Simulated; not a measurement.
Reaction (cleavage of the Ge–Si bond): `[GeH3][SiH2][GeH3]` + `O=CO` → `O=C[O][GeH3]` + `[SiH3][GeH3]`

Gas-phase electronic energies from the program, PBE0-D4/def2-TZVP geometries. CBS: MP2 limit from def2 TZ/QZ plus the TZ coupled-cluster correction, frozen cores. This one scheme is used for every species. Functionals use def2-TZVPP. B3LYP here is the variant with VWN-RPA as its local correlation; programs differ in this. For Ge outer-core shells are correlated without core-valence functions, which leaves a few kJ/mol of doubt a bond. Scalar relativity is left out up to krypton. Each species was taken in one conformer, which may not be the lowest.

Is it downhill or uphill in electronic energy at CCSD(T)/CBS, and by how much? (Best estimate.)

Computed: Downhill: ΔE = -9.6 kJ/mol.

What do these levels give: B3LYP-D4, B2PLYP, PBE0, B3LYP, MP2/def2-SVP, CCSD/def2-TZVPP? (Estimate.)

Computed: B3LYP-D4 -10.7, B2PLYP -16.0, PBE0 1.5, B3LYP -12.6, MP2/def2-SVP -17.5, CCSD/def2-TZVPP -13.9 kJ/mol.

Largest T1 diagnostic among the species: 0.016.

In def2-TZVPP, CCSD(T) changes the Hartree–Fock value by +16.7 kJ/mol (the triples alone add +0.7 kJ/mol) and MP2 changes it by +14.6 kJ/mol. At CCSD(T), def2-SVP lies −6.7 kJ/mol from the extrapolated value and def2-TZVPP −3.7 kJ/mol.

Wall times of runs on species here (5 to 11 atoms): PBE0-D4/def2-TZVPP single point (4 runs), 0.8 to 2.6 s each; PBE0-D4/def2-TZVP vibrational analysis (4 runs), 26 s to 1.8 min each. They ran on 2 to 4 threads of various AMD EPYC and Intel Xeon processors (where recorded). Some hosts were shared, so the times are rough. The program was a development build.
